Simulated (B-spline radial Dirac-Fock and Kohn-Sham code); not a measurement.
**Elastic scattering of 85 eV electrons by neutral francium**

Method: relativistic (Dirac) partial waves in the static field of the Dirac-Fock atom with Furness-McCarthy exchange, without polarisation or absorption potentials. Computed with a radial finite-basis atomic code. Below a few hundred eV the neglected polarisation potential matters, most of all at small angles.

The run's input, task.json:

```json
{"items": [{
  "Z": 87,
  "q": 0,
  "cfg": [[1, 0, 2], [2, 0, 2], [2, 1, 6], [3, 0, 2], [3, 1, 6], [3, 2, 10], [4, 0, 2], [4, 1, 6], [4, 2, 10], [4, 3, 14], [5, 0, 2], [5, 1, 6], [5, 2, 10], [6, 0, 2], [6, 1, 6], [7, 0, 1]],
  "A": 223,
  "rrms": 5.6951,
  "do": "elastic",
  "energies": [[85.0, 0]],
  "theta": [0, 0.5, 1, 2, 4, 8, 12, 16, 24, 32, 45, 60, 75, 90, 105, 120, 135, 150, 165, 180]
}]}
```

Launch: `python xray2_run.py task.json out`

```tsv
θ (°)	dσ/dΩ (a₀²/sr)	Sherman function
0	162	0.000
0.5	161	0.000
1	160	0.000
2	154	-0.001
4	133	-0.002
8	76.0	-0.005
12	34.1	-0.015
16	13.9	-0.039
24	3.83	-0.084
32	3.85	0.019
45	3.42	0.147
60	0.943	0.312
75	1.07	-0.168
90	1.58	-0.214
105	1.24	-0.116
120	1.27	0.067
135	0.593	0.166
150	0.311	-0.140
165	3.23	-0.032
180	5.61	0.000
```

The total elastic cross section is 33.9 a₀², the first transport cross section 16.3 a₀² and the second, weighted with (3/2) sin²θ, 18.2 a₀². The mean deflection is ⟨1 − cos θ⟩ = 0.481, and 22 % of the collisions scatter beyond 90°.

On this grid of angles the cross section has minima near 24°, 60°, 105°, 150°, from interference among the few low partial waves with large phase shifts.

Phase shifts modulo π (rad) for κ = −1 to −5: -0.616, -0.030, 0.194, -0.406, 1.304.
